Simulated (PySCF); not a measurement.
B(Me)(OMe)(SH) (C₂H₇BOS), SMILES COB(C)S. Atoms are numbered in the order given.

```xyz
12

B      0.4482     0.3068     0.0000
C      1.5079     1.4713     0.0000
H      2.5357     1.0774     0.0000
H      1.3845     2.1200    -0.8841
H      1.3845     2.1200     0.8841
O      0.8785    -0.9773     0.0000
C      0.0205    -2.1013     0.0000
H     -0.6253    -2.1108     0.8948
H      0.6417    -3.0082     0.0000
H     -0.6253    -2.1108    -0.8948
S     -1.3662     0.6252     0.0000
H     -1.2762     1.9729     0.0000
```
Charge 0, spin multiplicity 1.

Geometry optimised at B3LYP-D3(BJ)/def2-SVP. The structure was generated by enumeration, and PubChem lists no compound with its InChIKey, so it may never have been made. One conformer was computed; it need not be the lowest.

These are PySCF with PBE/def2-TZVP values and carry that method's errors.

ESP charges are fitted to the potential on shells at 1.4 to 2.0 van der Waals radii. Atomic charges (e):

```csv
atom,ESP fit,Mulliken,Löwdin,meta-Löwdin
B1,0.39,0.21,-1.06,0.19
C2,-0.64,-0.44,-0.29,-0.47
H3,0.16,0.13,0.15,0.13
H4,0.16,0.14,0.15,0.13
H5,0.16,0.14,0.15,0.13
O6,-0.20,-0.21,0.37,-0.32
C7,-0.27,-0.23,-0.33,-0.14
H8,0.14,0.13,0.12,0.12
H9,0.13,0.14,0.12,0.13
H10,0.14,0.13,0.12,0.12
S11,-0.37,-0.29,0.43,-0.13
H12,0.20,0.15,0.08,0.11
```

Computed Mayer and Wiberg (Löwdin basis) orders of the bonds:
```json
[
 {"bond": "B1–C2", "Mayer": "1.03", "Wiberg": "1.34"},
 {"bond": "C2–H3", "Mayer": "0.95", "Wiberg": "0.86"},
 {"bond": "C2–H4", "Mayer": "0.94", "Wiberg": "0.86"},
 {"bond": "C2–H5", "Mayer": "0.94", "Wiberg": "0.86"},
 {"bond": "B1–O6", "Mayer": "1.36", "Wiberg": "1.89"},
 {"bond": "O6–C7", "Mayer": "0.94", "Wiberg": "1.40"},
 {"bond": "C7–H8", "Mayer": "0.96", "Wiberg": "0.92"},
 {"bond": "C7–H9", "Mayer": "0.97", "Wiberg": "0.93"},
 {"bond": "C7–H10", "Mayer": "0.96", "Wiberg": "0.92"},
 {"bond": "B1–S11", "Mayer": "1.26", "Wiberg": "1.84"},
 {"bond": "S11–H12", "Mayer": "0.95", "Wiberg": "0.97"}
]
```
